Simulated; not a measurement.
A made-up structure of C₂H₃NSi, closed shell:

C1  (-1.094, 1.372, 0.341)
C2  (-0.419, 0.409, -0.256)
Si3  (1.693, -2.035, -0.237)
N4  (0.747, -0.833, 0.110)
H5  (-1.774, 1.981, -0.256)
H6  (-1.038, 1.626, 1.396)
H7  (1.964, -2.718, -1.452)
(Å)

It is relaxed with PBE-D4/def2-SVP and then PBE0-D4/def2-TZVP. Atoms count as bonded within 1.22 times the sum of their covalent radii (H–H: 0.88 Å). The end point is not checked to be a true minimum.

(1) Does its bonding change? (Judge from chemistry; the calculation decides.)

## Answers

(1) The calculation gives: No: no bond forms or breaks.

Where it ends: The first stage lowers the energy by 4.44 eV in 10 steps. It ends as C₂H₃NSi ([CH2][C][N][SiH]):
C1  (-0.972, 1.227, 0.327)
C2  (-0.154, 0.220, 0.136)
Si3  (1.702, -1.988, -0.043)
N4  (0.592, -0.701, -0.049)
H5  (-1.538, 1.634, -0.500)
H6  (-1.086, 1.657, 1.313)
H7  (1.536, -2.247, -1.538)
(Å)

Labels in which every atom is bracketed show which atoms are joined, not bond orders.

For scale, one of the runs: PBE0-D4/def2-TZVP relaxation, 148 basis functions, launched by `dft run in.yaml --threads 2 --pin off --events-out ev --progress --plain --max-ram 4352MiB`. The run took about 20 s on 2 CPU threads of an Arm Neoverse V2 (shared host).
